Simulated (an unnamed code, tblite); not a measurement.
Cost and result up the ladder for SnH2Me(vinyl) (C3H8Sn) (12 atoms). The state is a singlet with charge 0. Geometry: PBE-D4/def2-SVP.

```xyz
12

Sn    0.668    0.710    0.072
H     0.773    2.301    0.757
H     2.192   -0.100    0.238
C     0.115    0.871   -2.023
H     0.868    1.472   -2.569
H    -0.872    1.363   -2.114
H     0.059   -0.138   -2.472
C    -0.787   -0.467    1.146
C    -0.484   -1.632    1.747
H    -1.828   -0.096    1.195
H     0.537   -2.054    1.735
H    -1.242   -2.229    2.287
```

The unnamed code on 4 threads of Intel Xeon on a shared host; xTB runs through tblite. Times are rough, summed over both states, and most runs start from the orbitals of an earlier one. PBE0-D4/def2-TZVP serves as the yardstick here, not as an exact answer. The other state is a doublet.

In the def2 sets Sn takes a core potential; there is no spin–orbit coupling. The xTB rows come from tblite.

Raw xTB energies of ions are shifted by several eV.

```tsv
level	functions	wall time	vertical IE (eV)	difference from PBE0-D4/def2-TZVP (eV)
GFN2-xTB	29	–	13.69	4.19
GFN1-xTB	37	–	14.51	5.00
PBE-D4/def2-TZVP	191	17 s	9.28	-0.23
PBE0-D4/def2-TZVP	191	23 s	9.51	0.00
r2SCAN-D4/def2-TZVP	191	24 s	9.32	-0.19
```
